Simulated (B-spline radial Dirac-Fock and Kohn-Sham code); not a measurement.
**6p1/2 photoionisation of Cf⁷⁺ near threshold**

System: californium as Cf⁷⁺ in the configuration [Rn] 5f5. The computed 6p1/2 threshold is 133.0 eV; without correlation, outer thresholds are uncertain by 1 to 2 eV. With an open shell the threshold is an average over the terms of the final ion.

These are calculated numbers from a B-spline atomic structure program; the model is Dirac-Hartree-Slater photoionisation with all multipoles and Dirac-Fock thresholds. Interchannel coupling and autoionising resonances are not included, so magnitudes near threshold are approximate.

| kinetic energy (eV) | σ (Mb) | β |
| --- | --- | --- |
| 1.5 | 0.262 | 1.77 |
| 1.9 | 0.260 | 1.76 |
| 2.3 | 0.257 | 1.75 |
| 2.9 | 0.254 | 1.73 |
| 3.7 | 0.250 | 1.72 |
| 4.6 | 0.245 | 1.70 |
| 5.7 | 0.238 | 1.68 |
| 7.2 | 0.231 | 1.65 |
| 9.0 | 0.222 | 1.62 |
| 11.2 | 0.212 | 1.59 |
| 14.0 | 0.202 | 1.55 |
| 17.5 | 0.192 | 1.51 |
| 21.9 | 0.180 | 1.45 |
| 27.4 | 0.161 | 1.38 |
| 34.2 | 0.139 | 1.29 |
| 42.8 | 0.120 | 1.19 |
| 53.5 | 0.0996 | 1.07 |
| 66.9 | 0.0815 | 0.94 |
| 83.7 | 0.0645 | 0.79 |
| 104.7 | 0.0498 | 0.62 |
| 130.9 | 0.0378 | 0.45 |
| 163.6 | 0.0283 | 0.28 |
| 204.6 | 0.0209 | 0.13 |
| 255.8 | 0.0154 | 0.02 |
| 319.9 | 0.0114 | 0.00 |
| 400.0 | 0.00867 | 0.08 |

The cross section shows no minimum in this range. It is largest at the lowest energy, 0.262 Mb. β ranges from 0.00 (at 319.9 eV) to 1.77.

Run: 6.1 s of CPU time on 1 thread of Neoverse-V2 (shared host), peak memory 0.41 GiB.
